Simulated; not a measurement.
Species: the calcium ion Ca4+. Configuration: [Ne] 3s1 3p4 4p1 (not the ground configuration).

Calculated with a radial shooting solver on a logarithmic mesh with Libxc functionals: non-relativistic Kohn-Sham, HCTH/407, spin-polarised, spherical densities, point nucleus; open shells are filled with parallel spins first.

Energy parts (eV):
total: -18236.804
kinetic: 18216.092
electron-nucleus: -42153.452
Hartree: 6632.053
exchange-correlation: -931.497

Orbitals (lengths in bohr, moments of r in powers of bohr; <r^-3> diverges for s and p1/2):
orbital  occ.  eigenvalue (eV)  <r^-3>   <1/r>
1s up       1        -4000.038       -   19.52
1s down     1        -3998.701       -   19.52
2s up       1        -483.0702       -   4.024
2s down     1        -482.1406       -   4.024
2p up       3        -407.9593   185.0   3.954
2p down     3        -406.5265   184.8   3.953
3s up       1        -109.0627       -   1.308
3s down     0        -101.1878       -   1.280
3p up       3         -88.9473   25.18   1.221
3p down     1         -81.5863   23.71   1.184
4p up       1         -33.0251   5.270  0.4969
4p down     0         -28.0529   9.635  0.6498

The highest occupied level is 4p up at -33.025 eV. The configuration is held as typed, so some empty levels lie below it. Spin moment in Bohr magnetons: 4. The density falls to 0.001 e/bohr^3 at r = 3.79 bohr. Summed over all electrons, <r^2> = 16.47 bohr^2, which gives a Langevin (diamagnetic) susceptibility term of -13 x 10^-6 cm^3/mol. The electron density at the nucleus is 5286 e/bohr^3. Virial ratio -V/T = 2.00114.

The run behind this needed 0.15 s of wall time on one thread (processor not recorded).
